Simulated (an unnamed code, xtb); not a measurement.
One start relaxed at several levels (xtb for GFN2-xTB, else the unnamed code in def2-TZVP; correlated levels with the program's default frozen cores; the unnamed code runs restricted): CH3B, drawn as B[CH].

```xyz
5

B      0.0484    -0.3368     0.3878
C      0.4159     0.9384    -0.4788
H      0.8405    -1.2010     0.5312
H     -1.0164    -0.4224     0.8918
H     -0.2882     1.0218    -1.3320
```
Charge 0, spin multiplicity 1.

Bonds are judged by distance (1.2 times the sum of covalent radii, 1.32 for bridging hydrogen, 1.5 where pieces are held stiffly; atoms across a flat four-ring of two O, N, S or halogen bridges, and doubly bridged s-block atoms, are not joined).

| level | first stationary point | lowering from it (kcal/mol) | final structure | point group | B–C bonds (Å) | B–H bonds (Å) | C–H bonds (Å) | lowest mode (cm⁻¹) | rough cost (core-s, shared machine) |
|---|---|---|---|---|---|---|---|---|---|
| GFN2-xTB | minimum | 0.0 | B=C | C2v | 1.378 | 1.147 | 1.080 | 422 | - |
| HF | minimum | 0.0 | same bonds | C2v | 1.399 | 1.190 to 1.191 | 1.064 | 228 | 20 |
| MP2 | minimum | 0.0 | B=C | C2v | 1.382 | 1.173 | 1.085 | 379 | 50 |
| CCSD(T) | minimum | 0.0 | B=C | C2v | (withheld) | (withheld) | (withheld) | (withheld) | 300 |

Problem. Estimate the withheld CCSD(T) entries.

Solution. 
- CCSD(T), B–C bonds (Å): 1.387
- CCSD(T), B–H bonds (Å): 1.176
- CCSD(T), C–H bonds (Å): 1.088
- CCSD(T), lowest mode (cm⁻¹): 405

HF: Another start of this set ends 35.3 kcal/mol lower at this level (B=C; C2v).
HF: The multiplicity was held at 1; other spin states were not compared, and one may lie lower.
